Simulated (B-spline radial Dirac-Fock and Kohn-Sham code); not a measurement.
How core holes in U⁷⁺ decay

System: uranium as U⁷⁺, configuration 1s2 2s2 2p6 3s2 3p6 3d10 4s2 4p6 4d10 4f14 5s2 5p6 5d10 6s2 6p5.

Input file task.json (cfg lists n, l and occupation; rrms is the nuclear radius in fm):

```json
{"items": [{
  "Z": 92,
  "q": 7,
  "cfg": [[1, 0, 2], [2, 0, 2], [2, 1, 6], [3, 0, 2], [3, 1, 6], [3, 2, 10], [4, 0, 2], [4, 1, 6], [4, 2, 10], [4, 3, 14], [5, 0, 2], [5, 1, 6], [5, 2, 10], [6, 0, 2], [6, 1, 5]],
  "A": 238,
  "rrms": 5.8571,
  "do": ["binding", "quiet", "decay"],
  "holes": ["K", "L1", "L2", "L3", "M1", "M2", "M3", "M4", "M5", "N1", "N2", "N3", "N4", "N5", "N6", "N7"]
}]}
```

Command: `python xray_run.py task.json out`

Level of theory: a relativistic independent-particle model: LDA orbitals of the hole state, radiative multipoles to third order, Auger rates from the Coulomb interaction with a continuum orbital, Dirac-Fock energies; a radial atomic solver.

Partial widths are in eV. Coster-Kronig decay leaves a hole in the same principal shell; its rates are the weakest part of the model, often 1.5 to 2.5 times too large and more for N holes. Holes without an open Auger channel, or with an unreliable SCF state, are not listed.

```tsv
hole	radiative	Auger	Coster-Kronig	total	fluorescence yield	lifetime (fs)
1s	90.9	2.06	0	92.9	0.978	0.00708
2s	2.46	2.25	11.6	16.3	0.151	0.0404
2p1/2	4.24	3.12	0.856	8.21	0.516	0.0801
2p3/2	3.58	4.60	0	8.18	0.438	0.0805
3s	0.116	1.64	17.3	19.1	0.00608	0.0345
3p1/2	0.126	1.75	12.6	14.4	0.00876	0.0456
3p3/2	0.141	2.43	8.16	10.7	0.0131	0.0614
3d3/2	0.177	3.29	0.0114	3.48	0.0509	0.189
3d5/2	0.164	3.51	0	3.68	0.0446	0.179
4s	0.00671	0.422	9.68	10.1	0.000664	0.0651
4p1/2	0.00838	0.456	7.45	7.92	0.00106	0.0831
4p3/2	0.00604	0.518	6.30	6.82	0.000884	0.0965
4d3/2	0.00395	0.624	4.86	5.49	0.000719	0.120
4d5/2	0.00303	0.705	4.41	5.11	0.000592	0.129
4f5/2	0.000127	0.0592	0	0.0593	0.00214	11.1
4f7/2	0.000116	0.0542	0	0.0543	0.00213	12.1
```

Values without a named source are computed, but for edge energies of neutral atoms, which are taken from tables.
